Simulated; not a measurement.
Isolated molecules relaxed with PBE0-D4/def2-TZVP; ΔE leaves out vibrations. CCSD(T)/CBS is the MP2 limit (def2-TZVPP, def2-QZVPP) plus CCSD(T) − MP2 in def2-TZVPP, frozen cores. DFT in def2-TZVPP. B3LYP here is the variant with VWN-RPA as its local correlation; programs differ in this. For Ga outer-core shells are correlated without core-valence functions, which leaves a few kJ/mol of doubt a bond. Scalar relativity is left out up to krypton. Each species was taken in one conformer, which may not be the lowest.

`C[O][Ga]([NH2])[F]` + `B[SiH](F)Cl` → `[NH2][Ga]([F])[Cl]` + `B[SiH](F)OC`  (redistribution)

```tsv
level	ΔE (kJ/mol)	difference from CCSD(T)/CBS
PBE-D4	-57.6	8.3
r2SCAN-D4	-63.5	2.4
PBE0-D4	-65.0	0.9
ωB97M-V	-68.5	-2.6
B2PLYP	-67.1	-1.2
PBE	-58.0	7.9
r2SCAN	-63.5	2.4
B3LYP	-67.8	-1.9
HF/def2-TZVPP	-85.0	-19.1
SCS-MP2/def2-TZVPP	-66.4	-0.5
CCSD/def2-TZVPP	-69.3	-3.4
HF/def2-QZVPP	-85.0	-19.1
MP2/def2-QZVPP	-64.1	1.8
SCS-MP2/def2-QZVPP	-66.1	-0.2
HF/CBS(def2)	-85.0	-19.1
MP2/CBS(def2)	-63.7	2.2
CCSD(T)/CBS	-65.9	0
```

Largest T1 diagnostic among the species: 0.013.

From PBE to PBE0 (25 % exact exchange), in def2-TZVPP and without D4, ΔE moves by −7.3 kJ/mol. In def2-TZVPP, CCSD(T) changes the Hartree–Fock value by +18.4 kJ/mol (the triples alone add +2.6 kJ/mol) and MP2 changes it by +20.5 kJ/mol.

CCSD(T)/CBS has its own doubt, a few kJ/mol and more with outer-core shells, so smaller differences from it don't rank the levels.

Wall times of runs on species here (6 to 11 atoms): PBE-D4/def2-TZVPP single point (4 runs), 1.9 to 3.5 s each; PBE0-D4/def2-TZVP vibrational analysis (3 runs), 67 s to 2 min each. They ran on 2 to 4 threads of AMD EPYC 7R13 or Arm Neoverse V2 (where recorded). Some hosts were shared with other jobs. The program was a development build.
